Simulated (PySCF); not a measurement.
Compound: C₆H₁₃BNP.
SMILES with atom numbers: `[BH3-:1][P+:2]1([CH2:3][CH2:4][C:5]#[N:6])[CH2:7][CH2:8][CH2:9]1` (hydrogens: H10, H11, H12 on B1; H13, H14 on C3; H15, H16 on C4; H17, H18 on C7; H19, H20 on C8; H21, H22 on C9)

Cartesian coordinates in Å at the PBE0-D3(BJ)/def2-SVP level; atoms count from 1:
```
atom  x, y, z in Å
B1    -0.1369   -2.3248    0.5121
P2    -0.4600   -0.4922    0.1454
C3     0.7995    0.2834   -0.9412
C4     2.2222    0.0604   -0.4230
C5     3.2200    0.6829   -1.2843
N6     3.9922    1.1818   -1.9868
C7    -0.8373    0.7569    1.4547
C8    -1.9165    1.3780    0.5379
C9    -2.0681    0.1948   -0.4464
H10    0.9299   -2.3259    1.1173
H11   -0.0634   -2.8515   -0.5920
H12   -1.0827   -2.6963    1.1903
H13    0.5847    1.3573   -1.0572
H14    0.6823   -0.1857   -1.9317
H15    2.4365   -1.0175   -0.3497
H16    2.3407    0.4691    0.5944
H17   -1.2617    0.2379    2.3274
H18   -0.0228    1.4113    1.7964
H19   -1.5298    2.2708    0.0234
H20   -2.8440    1.6742    1.0505
H21   -2.1609    0.4298   -1.5159
H22   -2.8756   -0.4977   -0.1648
```

Computed with PySCF at PBE0/pcSseg-1, non-relativistic, on one gas-phase PBE0-D3(BJ)/def2-SVP geometry that isn't relaxed in the solvent. The solvent is an IEF-PCM continuum (Bondi radii, 1.10 Å for H, scaled by 1.2). The model holds no explicit solvent molecules, cavitation or dispersion.

Gas phase at PBE0/pcSseg-1: HOMO -8.25 eV, LUMO 0.04 eV, dipole 5.32 D.

What does the continuum do to the energy, the frontier levels and the dipole at PBE0/pcSseg-1 in chloroform and acetone?

| solvent | ε | E(solvent) − E(gas) (kJ/mol) | polarisation term (kJ/mol) | distortion of the solute (kJ/mol) | HOMO (eV) | LUMO (eV) | dipole (D) |
| --- | --- | --- | --- | --- | --- | --- | --- |
| chloroform | 4.711 | -37.98 | -44.39 | 6.41 | -8.07 | 0.37 | 6.43 |
| acetone | 20.49 | -50.56 | -62.13 | 11.57 | -8.02 | 0.45 | 6.78 |

Polarisation term: ½ Σ q·V over the induced surface charges. Distortion: the rise of the solute's own energy as its density leaves the gas-phase optimum. From chloroform to acetone the lowering changes by a factor 1.33, Onsager's factor (ε − 1)/(2ε + 1) by 1.30 and ε itself by 4.3.

Which radius a makes the point-dipole formula ΔE = −[(ε − 1)/(2ε + 1)]·μ²/a³ give the value in acetone, with the gas-phase dipole?

μ = 2.092 au and |ΔE| = 0.01926 Eh give a = 2.50 Å; the farthest nucleus lies 4.62 Å from the centroid of the nuclei, so such a sphere wouldn't even hold the nuclei. The formula assumes a rigid point dipole at the centre of a sphere.

Give the dipole vector in the frame of the coordinates (D, pointing from negative to positive charge), gas and acetone.

Gas (-4.00, 3.21, 1.39), solvent (-4.90, 4.38, 1.70). Its length changes by +28 % and its direction by 3°.

Which Hirshfeld charges (PBE0/pcSseg-1) respond most in acetone (means over atoms taken as equivalent)?

| atoms | environment | gas (e) | solvent (e) | change |
| --- | --- | --- | --- | --- |
| N6 | nitrile nitrogen | -0.226 | -0.288 | -0.062 |
| C5 | nitrile carbon | +0.085 | +0.106 | +0.021 |
| B1 | four-coordinate boron | -0.165 | -0.182 | -0.017 |
| H10/H11/H12 | B–H hydrogen | -0.081 | -0.096 | -0.015 |
| P2 | phosphorus bonded to B and 3 C | +0.378 | +0.387 | +0.009 |
| H15/H16 | methylene hydrogen | +0.069 | +0.078 | +0.009 |
| H13/H14 | methylene hydrogen | +0.055 | +0.064 | +0.009 |
| H18/H21 | methylene hydrogen | +0.051 | +0.059 | +0.008 |

Hardware: one thread, AMD EPYC 9R45 (x86_64), shared host with 192 logical CPUs at a one-minute load of 18. Cost: 25 s wall, 1.3 GiB resident at most. This is the whole shielding run at PBE0/pcSseg-1 in acetone, SCF included.
